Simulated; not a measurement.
Reactions of `OBC=S`.

Computed with an electronic-structure code on PBE0-D4/def2-TZVP structures; ΔE is electronic, products minus reactants. CBS: MP2 limit from def2 TZ/QZ plus the TZ coupled-cluster correction, frozen cores. This one scheme is used for every species, atoms too. No spin–orbit coupling; open shells (•) take unrestricted orbitals. Spin–orbit coupling would lower the free atoms: a little for B, C, O, S. Each species was taken in one conformer, which may not be the lowest. Close contacts that the SMILES don't draw, and that count in the energies: S···B 2.17 Å in `BC=S`; S···B 2.18 Å in `[SiH3][SiH2]BC=S`.

```json
{"reaction": "`OBC=S` + H₂ → `BC=S` + H₂O", "CCSD(T)/CBS(def2) (eV)": "1.13"}
{"reaction": "`OBC=S` + CH₃NH₂ → `CNBO` + `C=S`", "CCSD(T)/CBS(def2) (eV)": "-1.11"}
{"reaction": "`OBC=S` + `[NH2][AlH2]` → `OB[NH][AlH2]` + `C=S`", "CCSD(T)/CBS(def2) (eV)": "-0.90"}
{"reaction": "`OBC=S` + CH₃NH₂ → `CNBC=S` + H₂O", "CCSD(T)/CBS(def2) (eV)": "?"}
{"reaction": "`OBC=S` + `C=C(N)S` → `C=C(N)SBO` + `C=S`", "CCSD(T)/CBS(def2) (eV)": "?"}
{"reaction": "`OBC=S` → `B1OCS1`", "CCSD(T)/CBS(def2) (eV)": "-0.48"}
{"reaction": "`OBC=S` + `[SiH3][SiH3]` → `[SiH3][SiH2]BC=S` + H₂O", "CCSD(T)/CBS(def2) (eV)": "1.30"}
{"reaction": "`OBC=S` + `OCS` → `OBSCO` + `C=S`", "CCSD(T)/CBS(def2) (eV)": "-0.71"}
{"reaction": "`OBC=S` → B• + C• + 3 H• + O• + S•", "CCSD(T)/CBS(def2) (eV)": "28.18"}
{"reaction": "`OBC=S` → `OB1CS1`", "CCSD(T)/CBS(def2) (eV)": "?"}
```

(1) Fill in the missing values. (Best estimate.)

Largest T1 diagnostic: 0.021, for `BC=S`.

Results:

(1) The program gave: `OBC=S` + CH₃NH₂ → `CNBC=S` + H₂O: -0.14 eV; `OBC=S` + `C=C(N)S` → `C=C(N)SBO` + `C=S`: -0.81 eV; `OBC=S` → `OB1CS1`: -0.81 eV.

Wall-clock times of runs on species here (2 to 12 atoms): PBE0-D4/def2-TZVP relaxation (18 runs), 0.15 s to 2.7 min each on 2 to 4 threads; PBE0-D4/def2-TZVP vibrational analysis (14 runs), 0.15 s to 2 min each on 2 threads. They ran on various AMD EPYC, Arm Neoverse and Intel Xeon processors (where recorded). Some hosts were shared, so the times are rough. The program was a development build.
